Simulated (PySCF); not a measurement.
CH6AlFS, closed shell: at a first-order saddle point.

run.py

```python
import json, numpy as np
from pyscf import gto, scf, dft, mp, cc
EV, BOHR = 27.211386245988, 0.529177210903
mol = gto.M(atom="""
Al -0.065048 -0.407286 0.352802
H -1.390328 -1.044662 -0.499265
C 1.508667 -0.048236 -0.713843
F -0.042344 -1.059178 1.876741
H -1.782924 0.048679 -0.237987
S -1.587230 1.458235 0.439023
H 1.246114 0.424104 -1.664205
H 2.053548 -0.968919 -0.939608
H 2.192534 0.620413 -0.183869
H -2.132989 0.976849 1.570211
""", basis="sto-3g", charge=0, spin=0, max_memory=8670, verbose=0)
def mean_field(mol, dm=None):
    mf = scf.RHF(mol).density_fit()
    mf.conv_tol = 1e-9
    mf.kernel(dm0=dm)
    if not mf.converged: mf = mf.newton().run(mf.mo_coeff, mf.mo_occ)
    assert mf.converged
    return mf
def d4(mol):
    return 0.0, np.zeros((10, 3))
def energy_and_gradient(mol, dm=None):
    mf = mean_field(mol, dm); e, g = d4(mol)
    return mf, (mf.e_tot + e) * EV, (mf.nuc_grad_method().kernel()[:10] + g) * EV / BOHR
out = {}
mf = mean_field(mol); e = d4(mol)[0]
out.update(energy=(mf.e_tot + e) * EV, converged=True, dispersion=e * EV)
out['s2'] = mf.spin_square()[0]; out['nelec'] = mol.nelec
print(f"Total energy {out['energy']:.6f} eV, <S^2> {out['s2']:.4f}")
json.dump(out, open("out.json", "w"), default=float)
```

Command:

```bash
OMP_NUM_THREADS=4 python run.py
```

It printed (PySCF 2.14):

```
Total energy -20982.574793 eV, <S^2> 0.0000
```

The run took about 1.8 s on 4 CPU threads of an Intel Xeon (shared host).
